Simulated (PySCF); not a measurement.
## How methods differ on the excitation energy of Rn²⁺

Rn²⁺ [Xe] 4f14 5d10 6s2 6p4 (3P) → Rn²⁺ [Xe] 4f14 5d10 6s1 6p4 7s1 (5P), as a difference of total energies. Computed with PySCF 2.14 in aug-cc-pwCVDZ-PP with ECP60MDF, with scalar relativity through the core potential. Correlated levels: valence: 5s2 5p6 5d10 frozen. The calculations carry no spin-orbit coupling.

```tsv
method	excitation energy (eV)
UHF	27.774
MP2 (valence)	27.521
SCS-MP2 (valence)	27.593
CCSD (valence)	26.943
CCSD(T) (valence)	26.650
```

How much does correlation contribute at CCSD(T) (valence)?

26.650 − (27.774) = -1.124 eV, measured against UHF.

Spin-orbit coupling is strong in these open shells (close to jj coupling). The scalar numbers leave it out and a first-order estimate fails, so it can dominate the gap to the real levels.

The promoted electron is Rydberg-like, and one or two diffuse shells describe it only roughly, which tends to raise the upper state.

The coupled-cluster amplitudes are large for the upper state (T1 above 0.03 or a double amplitude above 0.15), so a single reference is strained.
